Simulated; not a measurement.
Isolated molecules relaxed with PBE0-D4/def2-TZVP; ΔE leaves out vibrations. CCSD(T)/CBS is the MP2 limit (def2-TZVPP, def2-QZVPP) plus CCSD(T) − MP2 in def2-TZVPP, frozen cores. DFT in def2-TZVPP. B3LYP here is the variant with VWN-RPA as its local correlation; programs differ in this. HSE06 is defined as in plane-wave codes. For Ga outer-core shells are correlated without core-valence functions, which leaves a few kJ/mol of doubt a bond. Scalar relativity is left out up to krypton. One conformer a species, not always the lowest. Close contacts that the SMILES don't draw, and that count in the energies: Ga···S 2.53 Å in `S[PH][GaH2]`.

`NCSP` + `S[PH][GaH2]` → `P[PH][GaH2]` + `NCSS`  (formal exchange of groups at a P–S bond)

| level | ΔE (kcal/mol) | difference from CCSD(T)/CBS |
| --- | --- | --- |
| LDA (SPW92) | 10.7 | -1.2 |
| PBE-D4 | 10.5 | -1.4 |
| revPBE-D4 | 10.4 | -1.5 |
| BLYP-D4 | 11.3 | -0.6 |
| r2SCAN-D4 | 11.2 | -0.7 |
| B97M-V | 11.2 | -0.7 |
| PBE0-D4 | 10.8 | -1.1 |
| B3LYP-D4 | 11.5 | -0.4 |
| r2SCANh-D4 | 11.2 | -0.7 |
| r2SCAN0-D4 | 11.3 | -0.6 |
| BHLYP-D4 | 11.9 | 0.0 |
| CAM-B3LYP-D4 | 11.8 | -0.1 |
| ωB97X-V | 11.5 | -0.4 |
| ωB97M-V | 12.3 | 0.4 |
| B2PLYP | 12.0 | 0.1 |
| PBE-QIDH | 11.6 | -0.3 |
| PBE | 10.6 | -1.3 |
| revPBE | 10.5 | -1.4 |
| BLYP | 11.5 | -0.4 |
| r2SCAN | 11.2 | -0.7 |
| PBE0 | 10.9 | -1.0 |
| B3LYP | 11.7 | -0.2 |
| r2SCANh | 11.3 | -0.6 |
| r2SCAN0 | 11.4 | -0.5 |
| HSE06 | 10.9 | -1.0 |
| BHLYP | 12.1 | 0.2 |
| LC-ωPBE | 11.0 | -0.9 |
| RPA@PBE/def2-TZVPP | 12.6 | 0.7 |
| HF/def2-SVP | 14.1 | 2.2 |
| MP2/def2-SVP | 14.0 | 2.1 |
| CCSD/def2-SVP | 14.2 | 2.3 |
| CCSD(T)/def2-SVP | 14.1 | 2.2 |
| HF/def2-TZVPP | 12.7 | 0.8 |
| MP2/def2-TZVPP | 12.5 | 0.6 |
| CCSD/def2-TZVPP | 12.3 | 0.4 |
| CCSD(T)/def2-TZVPP | 12.2 | 0.3 |
| HF/def2-QZVPP | 12.6 | 0.7 |
| MP2/def2-QZVPP | 12.2 | 0.3 |
| HF/CBS(def2) | 12.5 | 0.6 |
| MP2/CBS(def2) | 12.1 | 0.2 |
| CCSD(T)/CBS | 11.9 | 0 |

Largest T1 diagnostic among the species: 0.014.

At CCSD(T), def2-SVP lies +2.2 kcal/mol from the extrapolated value and def2-TZVPP +0.3 kcal/mol. Leaving LDA and LC-ωPBE aside and taking each functional with its dispersion term where it has one, the values spread over 1.9 kcal/mol, from revPBE-D4 to ωB97M-V.

CCSD(T)/CBS has its own doubt, a few kJ/mol and more with outer-core shells, so smaller differences from it don't rank the levels.

Wall times of runs on species here (7 to 10 atoms): revPBE-D4/def2-TZVPP single point (4 runs), 1.1 to 3.1 s each; LC-wPBE/def2-TZVPP single point (4 runs), 1.2 to 3.9 s each; CAM-B3LYP-D4/def2-TZVPP single point (4 runs), 1.6 to 5.5 s each; r2SCAN0-D4/def2-TZVPP single point (4 runs), 2.2 to 7.5 s each; wB97M-V/def2-TZVPP single point (4 runs), 4.7 to 17 s each; PBE0-D4/def2-TZVP vibrational analysis (4 runs), 37 s to 3.3 min each. They ran on 2 threads of various AMD EPYC and Arm Neoverse processors. The hosts were shared with other jobs. The program was a development build.
